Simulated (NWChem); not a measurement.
```
                  SMILES  formula  geometry optimised at
-  ---------------------  -------  ---------------------
A                     BO     BH3O          PBE0/def2-SVP
B  [NH2][Al]([NH2])[NH2]   AlN3H6          PBE0/def2-SVP
C       [Br][Al]([F])[F]   AlBrF2          PBE0/def2-SVP
D            [F][AlH][F]    AlHF2          PBE0/def2-SVP
```

Task: Rank by lowest singlet excitation energy, lowest first, as NWChem gives it at B3LYP/def2-SVPD, TDA. Flexible species stand in one conformer each, which need not be the lowest.

Result: B (5.14 eV), C (5.99 eV), A (6.41 eV), D (7.80 eV)
